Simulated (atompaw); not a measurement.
# How hard is this palladium (Pd) PAW (atompaw) potential?

* Element: Pd (Z = 46)
* Generator: atompaw 4.2.0.5
* Type: PAW
* Functional: PBE
* Relativity: scalar-relativistic
* Frozen core: [Ar] 3d10
* Valence charge: 18
* Reference configuration: 4s2 4p6 4d9.75 5s0 5p0 (charge +0.25)
* Partial waves: 4s (bound): rc 1.15 bohr; 5s (bound, empty): rc 1.35 bohr; 4p (bound): rc 1.60 bohr; 5p (bound, empty): rc 1.65 bohr; 4d (bound): rc 1.65 bohr; 4d channel at 0.25 Ry: rc 1.65 bohr
* Local potential: bessel scheme, radius 1.30 bohr
* Core correction: smooth core density matched at 1.45 bohr
* Augmentation charge: sinc compensation charge, radius 1.35 bohr; PAW radius 1.65 bohr; waves and projectors: modrrkj vanderbiltortho

The pseudo-atom Hamiltonian at the reference potential is diagonalised in spherical Bessel functions j_l(qr) that vanish at 20 bohr, with q² up to the cutoff. All-electron valence levels (Ry): 4s -6.4590, 5s -0.3732, 4p -3.9494, 5p -0.1131, 4d -0.4731.

Question: How do the lowest levels (Ry) of each channel move with the cutoff, and are there ghosts?

Answer:

```
cutoff (Ry)     s #1     s #2     s #3     p #1     p #2     d #1    f #1  Σ f·Δε (mRy)
          8  -6.0149  -0.3174  -0.0201  -2.5968  -0.0735  -0.0380  0.0771       13246.2
         12  -6.3540  -0.3550  -0.0246  -3.4442  -0.0951  -0.2500  0.0771        5415.8
         18  -6.4498  -0.3709  -0.0264  -3.8770  -0.1095  -0.4192  0.0771         978.1
         21  -6.4544  -0.3724  -0.0266  -3.9247  -0.1116  -0.4466  0.0771         415.6
         30  -6.4553  -0.3731  -0.0267  -3.9475  -0.1130  -0.4700  0.0771          49.4
         40  -6.4581  -0.3731  -0.0267  -3.9482  -0.1130  -0.4729  0.0771          10.4
         50  -6.4587  -0.3732  -0.0267  -3.9492  -0.1131  -0.4730  0.0771           2.9
         60  -6.4587  -0.3732  -0.0267  -3.9492  -0.1131  -0.4730  0.0771           2.3
         70  -6.4588  -0.3732  -0.0267  -3.9493  -0.1131  -0.4730  0.0771           1.7
         90  -6.4590  -0.3732  -0.0267  -3.9494  -0.1131  -0.4731  0.0771           0.5
        110  -6.4590  -0.3732  -0.0267  -3.9494  -0.1131  -0.4731  0.0771           0.4
        400  -6.4590  -0.3732  -0.0267  -3.9494  -0.1131  -0.4731  0.0771           0.0
```

Result: no extra level below or beside the all-electron valence levels (s, p, d, f tested); 10 mRy is reached at 45 Ry and 1 mRy at 90 Ry.

The atompaw run behind this took 8.6 s (wall time) on one thread (processor not recorded).
